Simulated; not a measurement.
Results of a calculation; reference values are marked as such.
Ra XXI, 68 electrons, occupied as [Xe] 4f14.

Level of theory: scalar-relativistic Kohn-Sham, revPBE, spin-polarised, spherical densities, finite nucleus; Fermi nuclear charge, rms radius 5.7211 fm (a radial shooting solver on a logarithmic mesh with Libxc functionals).

Energy parts (eV):
| part | energy |
|---|---|
| total | -675457.87 |
| kinetic | 780639.11 |
| electron-nucleus | -1668137.87 |
| Hartree | 223466.49 |
| exchange-correlation | -11425.60 |

Orbitals (lengths in bohr, moments of r in powers of bohr; r(90%) holds 90 % of the orbital's charge):
| orbital | occ. | eigenvalue (eV) | r(90%) |
|---|---|---|---|
| 1s | 2 | -104572.3 | 0.0269 |
| 2s | 2 | -19586.63 | 0.0954 |
| 2p | 6 | -16582.72 | 0.0922 |
| 3s | 2 | -5187.157 | 0.232 |
| 3p | 6 | -4342.470 | 0.241 |
| 3d | 10 | -3558.546 | 0.226 |
| 4s | 2 | -1594.585 | 0.490 |
| 4p | 6 | -1316.884 | 0.530 |
| 4d | 10 | -1020.112 | 0.563 |
| 4f | 14 | -699.5059 | 0.589 |
| 5s | 2 | -642.7183 | 0.972 |
| 5p | 6 | -550.6354 | 1.07 |

The highest occupied level is 5p at -550.64 eV. For comparison, the ionisation energy in NIST's Atomic Spectra Database is 570 eV (theoretical). In exact Kohn-Sham theory the highest level is minus the ionisation energy, but local and semilocal functionals leave it too shallow, through self-interaction and a potential that decays too fast; potentials with the right tail come closer.

Beside tabulated values, note that scalar-relativistic runs lack spin-orbit coupling.

Timing: the run behind this took 0.19 s of wall time on one thread (processor not recorded).
